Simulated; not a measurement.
Problem. Ra4+, configuration [Hg] 6p4 (the NIST ground configuration). All-electron calculation, Dirac Kohn-Sham, LDA (Slater exchange, Perdew-Wang correlation), spin-unpolarised, spherical densities, finite nucleus; open shells are shared between the two j in proportion to 2j + 1; Fermi nuclear charge, rms radius 5.7211 fm. Program: a radial shooting solver on a logarithmic mesh with Libxc functionals.

Spin-orbit splittings of the eigenvalues, e(l+1/2) - e(l-1/2), with zeta = 2 splitting/(2l+1) and mean radii in bohr:

shell  occ.  splitting (eV)  zeta (eV)  <r> j=l-1/2  <r> j=l+1/2
2p        6            3072       2048      0.04923      0.05891
3p        6               ?          ?       0.1481       0.1656
3d       10           145.1      58.05       0.1432       0.1484
4p        6           178.2      118.8       0.3431       0.3789
4d       10           33.13      13.25       0.3780       0.3890
4f       14           8.240      2.354       0.3850       0.3906
5p        6           39.48      26.32       0.7668       0.8483
5d       10           5.637      2.255       0.9744        1.005
6p        4           6.816      4.544        1.801        1.990

Estimate the 3p splitting.

Solution. 699.1 eV (zeta = 466.1 eV).

The run behind this took 0.18 s of wall time on one thread (processor not recorded).
